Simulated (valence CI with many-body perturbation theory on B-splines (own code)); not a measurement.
# Ds47+: calculated level list

Method: configuration interaction combined with many-body perturbation theory (CI+MBPT): three valence electrons over a frozen Dirac-Fock core [Kr] 4d10 4f14, a basis of 11 s, 11 p, 9 d, 7 f, 5 g, 2 h, 1 i functions for each j, with the one-electron correlation potential Σ1 (screened to all orders), the two-electron term Σ2, the three-electron term Σ3, Breit, model QED; selected single and double excitations, second order for the rest (own B-spline code, finite nucleus).

The last digits are not significant, and no measured levels were compared; by estimate large intervals hold to a few tenths of a per cent, small ones and those within an open d or f shell to about a per cent. The list stops below the first excitations out of the core. The start configuration was taken from a lighter ion of the sequence.

Levels 1 to 7 of 7, with energies above the lowest level, (5s^2 5p1/2) J=1/2. "Leading %" is the weight of the configuration and term that name the level; weights of strongly mixed levels are sums over their largest components and can fall short. In the jj column 3d3/2^4 stands for four electrons in 3d with j = 3/2. Lifetimes count E1, E2, E3, M1 and M2 decay at the calculated energies, and are blank where another channel may lead or the interval is too uncertain; long ones can be off by a factor of two.

| No. | Configuration | Term | J | E (cm⁻¹) | Leading % | g | Lifetime | Leading jj |
| --- | --- | --- | --- | --- | --- | --- | --- | --- |
| 1 | 5s2 5p | 2P° | 1/2 | 0 | 100 | 0.658 |  | 5s^2 5p1/2 (100 %) |
| 2 | 5s 5p2 | 4P | 1/2 | 874690 | 49 | 2.061 | 15.7 ps | 5s 5p1/2^2 (100 %) |
| 3 | 5s2 5p | 2P° | 3/2 | 1956400 | 100 | 1.329 | 3.70 ns | 5s^2 5p3/2 (100 %) |
| 4 | 5s 5p2 | 4P | 3/2 | 2733400 | 88 | 1.627 | 20.0 ps | 5s 5p1/2 5p3/2 (100 %) |
| 5 | 5s 5p2 | 2D | 5/2 | 2794600 | 64 | 1.337 | 35.8 ps | 5s 5p1/2 5p3/2 (99 %) |
| 6 | 5s 5p2 | 2D | 3/2 | 2867500 | 58 | 1.024 | 383 fs | 5s 5p1/2 5p3/2 (98 %) |
| 7 | 5s 5p2 | 2P | 1/2 | 2872600 | 68 | 1.297 | 261 fs | 5s 5p1/2 5p3/2 (100 %) |

The ionisation energy to 5s2 1S_0 of the next ion comes out as 2182.8 eV. All 7 levels together are meant to be complete up to 2973800 cm⁻¹.

Run time: the run behind this took 56 s (wall time) on one thread of Intel Xeon 6975P-C (Granite Rapids). The host was shared with other jobs.
